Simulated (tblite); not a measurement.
Calculated harmonic vibrations of the isolated species, GFN2-xTB (tblite), most abundant isotopes, no scaling. The method is semi-empirical: single wavenumbers can be off by several per cent or more. Modes of hydrogen on silicon can be 10 to 20 % off. One conformer each. Thermal functions are those of the rigid rotor and harmonic oscillator, without mixing of conformers.

Question: Order these by their zero-point energy, highest first (kcal/mol).
A. `O=C1OCC=C1[SiH2][SiH2]F`
B. `CCC1=C[C@@H]2C[SiH2][C@H]1C2`
C. `CO[C@](C)(/C=C(/C)F)[SiH2]F`
D. `O=CNC1=C[SiH2]C=CC1`
E. `C[C@@H]1[C@@]([SiH2]1)(C=C)CC=C`
F. `CCOCCC(F)(F)F`
G. `F[SiH2][C@@H]1CCCO[C@H](F)C1`

Answer: B (122.0), E (118.6), G (108.3), C (104.4), F (86.4), D (83.5), A (61.6).

| SMILES | atoms | mass (u) | symmetry number | modes under 300 cm⁻¹ | ZPE (kcal/mol) | S translation (cal/(mol K)) | S rotation | S vibration | S | Cp |
| --- | --- | --- | --- | --- | --- | --- | --- | --- | --- | --- |
| CCC1=C[C@@H]2C[SiH2][C@H]1C2 | 23 | 138.09 | 1 | 5 | 122.0 | 40.7 | 29.2 | 23.8 | 93.7 | 40.1 |
| C=CC[C@@]1(C=C)[SiH2][C@@H]1C | 23 | 138.09 | 1 | 9 | 118.6 | 40.7 | 29.7 | 34.3 | 104.7 | 45.9 |
| F[SiH2][C@@H]1CCCO[C@H](F)C1 | 22 | 166.06 | 1 | 7 | 108.3 | 41.3 | 30.5 | 31.7 | 103.5 | 43.0 |
| CO[C@](C)(/C=C(/C)F)[SiH2]F | 22 | 166.06 | 1 | 11 | 104.4 | 41.3 | 30.5 | 43.5 | 115.3 | 49.7 |
| CCOCCC(F)(F)F | 18 | 142.06 | 1 | 8 | 86.4 | 40.8 | 29.7 | 31.8 | 102.3 | 37.3 |
| O=CNC1=C[SiH2]C=CC1 | 18 | 139.05 | 1 | 6 | 83.5 | 40.7 | 29.6 | 26.3 | 96.5 | 38.4 |
| O=C1OCC=C1[SiH2][SiH2]F | 16 | 162.00 | 1 | 7 | 61.6 | 41.2 | 30.1 | 30.9 | 102.2 | 40.9 |

Entropies and Cp are for 298.15 K and 1 bar.

Time and hardware: 6 of the runs behind this (GFN2-xTB harmonic vibrations; inputs of 16 to 23 atoms) needed 0.93 to 3.6 s of wall time each (median 1.2 s), on one thread of various Arm Neoverse and Intel Xeon processors. The hosts were shared, so the times are rough.
